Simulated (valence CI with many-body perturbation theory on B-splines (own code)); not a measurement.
# Lv⁶⁶⁺: E2, M1 decay

Computed by valence CI with perturbative core correlation (CI+MBPT): four valence electrons over a frozen Dirac-Fock core [Kr] 4d10, radial functions for each j: 7 s, 7 p, 7 d, 7 f, 4 g, 2 h, with the one-electron correlation potential Σ1 (screened to all orders), the two-electron term Σ2, the three-electron term Σ3, Breit, model QED; selected single and double excitations, second order for the rest, scaled by the run's own slope (own B-spline code, finite nucleus).

The last digits are not significant, and no measured levels were compared; by estimate large intervals hold to a few tenths of a per cent, small ones and those within an open d or f shell to about a per cent. The list stops below the first excitations out of the core. The start configuration was taken from a lighter ion of the sequence.

Lines 51 to 100 of 120 in falling wavelength, among levels below 2863600 cm⁻¹, chosen from the decays that carry over 1 % of a level's rate. Wavelengths and rates use the calculated energies. Electric multipoles are in the length gauge, E1 and E2 with the static RPA response of the core. S is in atomic units (e²a₀⁴ for E2 and M2, e²a₀⁶ for E3), for M1 in squared Bohr magnetons. Weak lines are less certain than strong ones. Lines between different terms over intervals too small for the method are left out, as are lines whose strength nearly cancels.

Levels are named by their leading jj configuration (3d3/2^4 stands for four electrons in 3d with j = 3/2), which in mixed levels can hold well under half, so a name can repeat and another be missing. Letters in brackets count levels of one name in rising energy.

| λ vac (Å) | Upper | Lower | Type | A (s⁻¹) | S (a.u.) |
| --- | --- | --- | --- | --- | --- |
| 253.0 | (4f5/2^2 4f7/2^2) J=7 [a] | (4f5/2^3 4f7/2) J=6 [a] | M1 | 1.04e+06 | 9.34e+00 |
| 252.4 | (4f5/2^2 4f7/2^2) J=4 [b] | (4f5/2^3 4f7/2) J=5 [b] | M1 | 9.94e+04 | 5.34e-01 |
| 251.0 | (4f5/2^3 4f7/2) J=2 [a] | (4f5/2^4) J=2 | M1 | 8.14e+05 | 2.39e+00 |
| 250.9 | (4f5/2^2 4f7/2^2) J=8 [a] | (4f5/2^3 4f7/2) J=8 | M1 | 1.08e+06 | 1.08e+01 |
| 248.7 | (4f5/2^2 4f7/2^2) J=8 [a] | (4f5/2^3 4f7/2) J=7 | M1 | 5.10e+05 | 4.95e+00 |
| 247.5 | (4f5/2^2 4f7/2^2) J=2 [a] | (4f5/2^3 4f7/2) J=3 [b] | M1 | 5.76e+05 | 1.62e+00 |
| 247.4 | (4f5/2^2 4f7/2^2) J=1 [a] | (4f5/2^3 4f7/2) J=2 [b] | M1 | 8.63e+05 | 1.45e+00 |
| 246.0 | (4f5/2^2 4f7/2^2) J=2 [b] | (4f5/2^3 4f7/2) J=2 [b] | M1 | 1.35e+06 | 3.72e+00 |
| 245.9 | (4f5/2^2 4f7/2^2) J=6 [b] | (4f5/2^3 4f7/2) J=5 [b] | M1 | 3.93e+05 | 2.82e+00 |
| 245.5 | (4f5/2^2 4f7/2^2) J=4 [a] | (4f5/2^3 4f7/2) J=3 [a] | M1 | 7.22e+05 | 3.56e+00 |
| 245.3 | (4f5/2^3 4f7/2) J=3 [b] | (4f5/2^4) J=2 | M1 | 1.79e+06 | 6.86e+00 |
| 244.6 | (4f5/2^2 4f7/2^2) J=3 [a] | (4f5/2^3 4f7/2) J=3 [b] | M1 | 1.15e+05 | 4.36e-01 |
| 244.3 | (4f5/2^2 4f7/2^2) J=4 [c] | (4f5/2^3 4f7/2) J=5 [b] | M1 | 5.93e+04 | 2.89e-01 |
| 244.2 | (4f5/2^2 4f7/2^2) J=5 [b] | (4f5/2^3 4f7/2) J=5 [b] | M1 | 6.86e+05 | 4.07e+00 |
| 240.1 | (4f5/2^2 4f7/2^2) J=5 [a] | (4f5/2^3 4f7/2) J=6 [a] | M1 | 8.50e+04 | 4.80e-01 |
| 239.2 | (4f5/2^2 4f7/2^2) J=3 [a] | (4f5/2^3 4f7/2) J=2 [a] | M1 | 1.39e+06 | 4.95e+00 |
| 239.1 | (4f5/2^2 4f7/2^2) J=2 [a] | (4f5/2^3 4f7/2) J=3 [a] | M1 | 4.69e+05 | 1.19e+00 |
| 238.5 | (4f5/2^2 4f7/2^2) J=6 [a] | (4f5/2^3 4f7/2) J=5 [a] | M1 | 2.99e+06 | 1.95e+01 |
| 237.4 | (4f5/2^3 4f7/2) J=4 [a] | (4f5/2^4) J=4 | M1 | 1.41e+06 | 6.29e+00 |
| 236.4 | (4f5/2^2 4f7/2^2) J=3 [a] | (4f5/2^3 4f7/2) J=3 [a] | M1 | 6.97e+05 | 2.39e+00 |
| 235.8 | (4f5/2^2 4f7/2^2) J=2 [b] | (4f5/2^3 4f7/2) J=3 [b] | M1 | 1.99e+05 | 4.83e-01 |
| 235.2 | (4f5/2^3 4f7/2) J=2 [b] | (4f5/2^4) J=2 | M1 | 2.83e+05 | 6.83e-01 |
| 230.7 | (4f5/2^2 4f7/2^2) J=2 [c] | (4f5/2^3 4f7/2) J=2 [b] | M1 | 1.60e+05 | 3.64e-01 |
| 230.7 | (4f5/2^2 4f7/2^2) J=2 [b] | (4f5/2^3 4f7/2) J=2 [a] | M1 | 6.35e+05 | 1.45e+00 |
| 230.2 | (4f5/2^2 4f7/2^2) J=2 [a] | (4f5/2^3 4f7/2) J=1 [a] | M1 | 1.52e+06 | 3.44e+00 |
| 229.3 | (4f5/2^2 4f7/2^2) J=4 [b] | (4f5/2^3 4f7/2) J=3 [b] | M1 | 8.48e+05 | 3.41e+00 |
| 229.1 | (4f5/2^2 4f7/2^2) J=9 | (4f5/2^3 4f7/2) J=8 | M1 | 1.09e+06 | 9.26e+00 |
| 226.5 | (4f5/2^2 4f7/2^2) J=5 [a] | (4f5/2^3 4f7/2) J=4 [a] | M1 | 1.53e+06 | 7.26e+00 |
| 226.4 | (4f5/2^2 4f7/2^2) J=4 [a] | (4f5/2^3 4f7/2) J=4 [a] | M1 | 1.87e+06 | 7.25e+00 |
| 226.1 | (4f5/2^2 4f7/2^2) J=3 [b] | (4f5/2^3 4f7/2) J=2 [b] | M1 | 2.61e+05 | 7.81e-01 |
| 224.9 | (4f5/2^2 4f7/2^2) J=8 [b] | (4f5/2^3 4f7/2) J=8 | M1 | 9.66e+03 | 6.92e-02 |
| 224.1 | (4f5/2^3 4f7/2) J=6 [a] | (4f5/2^4) J=4 | E2 | 1.27e+02 | 8.33e-04 |
| 223.1 | (4f5/2^2 4f7/2^2) J=8 [b] | (4f5/2^3 4f7/2) J=7 | M1 | 5.06e+05 | 3.54e+00 |
| 222.5 | (4f5/2^2 4f7/2^2) J=4 [c] | (4f5/2^3 4f7/2) J=3 [b] | M1 | 1.71e+06 | 6.28e+00 |
| 222.1 | (4f5/2^2 4f7/2^2) J=4 [b] | (4f5/2^3 4f7/2) J=3 [a] | M1 | 3.22e+05 | 1.18e+00 |
| 221.8 | (4f5/2^2 4f7/2^2) J=2 [c] | (4f5/2^3 4f7/2) J=3 [b] | M1 | 4.32e+05 | 8.73e-01 |
| 221.2 | (4f5/2^2 4f7/2^2) J=1 [a] | (4f5/2^3 4f7/2) J=1 [a] | M1 | 8.61e+05 | 1.04e+00 |
| 219.5 | (4f5/2^3 4f7/2) J=3 [a] | (4f5/2^4) J=4 | M1 | 5.37e+05 | 1.47e+00 |
| 218.7 | (4f5/2^2 4f7/2^2) J=3 [a] | (4f5/2^3 4f7/2) J=4 [a] | M1 | 1.04e+05 | 2.83e-01 |
| 217.5 | (4f5/2^2 4f7/2^2) J=3 [b] | (4f5/2^3 4f7/2) J=3 [b] | M1 | 2.04e+05 | 5.44e-01 |
| 217.3 | (4f5/2^2 4f7/2^2) J=2 [c] | (4f5/2^3 4f7/2) J=2 [a] | M1 | 6.88e+05 | 1.31e+00 |
| 215.7 | (4f5/2^2 4f7/2^2) J=4 [c] | (4f5/2^3 4f7/2) J=3 [a] | M1 | 2.15e+05 | 7.21e-01 |
| 215.1 | (4f5/2^2 4f7/2^2) J=6 [b] | (4f5/2^3 4f7/2) J=7 | M1 | 4.12e+04 | 1.97e-01 |
| 215.0 | (4f5/2^2 4f7/2^2) J=2 [c] | (4f5/2^3 4f7/2) J=3 [a] | M1 | 7.23e+05 | 1.33e+00 |
| 213.2 | (4f5/2^2 4f7/2^2) J=3 [b] | (4f5/2^3 4f7/2) J=2 [a] | M1 | 2.45e+05 | 6.16e-01 |
| 212.9 | (4f5/2^3 4f7/2) J=3 [b] | (4f5/2^4) J=4 | M1 | 7.28e+04 | 1.82e-01 |
| 212.7 | (4f5/2^2 4f7/2^2) J=6 [b] | (4f5/2^3 4f7/2) J=6 [a] | M1 | 4.83e+05 | 2.24e+00 |
| 211.4 | (4f5/2^2 4f7/2^2) J=5 [b] | (4f5/2^3 4f7/2) J=6 [a] | M1 | 3.92e+05 | 1.51e+00 |
| 211.0 | (4f5/2^2 4f7/2^2) J=3 [b] | (4f5/2^3 4f7/2) J=3 [a] | M1 | 7.63e+04 | 1.86e-01 |
| 210.9 | (4f5/2^2 4f7/2^2) J=7 [b] | (4f5/2^3 4f7/2) J=8 | M1 | 3.23e+05 | 1.68e+00 |

The run behind this needed 86 s (wall time) on one thread of Intel Xeon at 2.3 GHz. The host was shared with other jobs, which can slow a run.
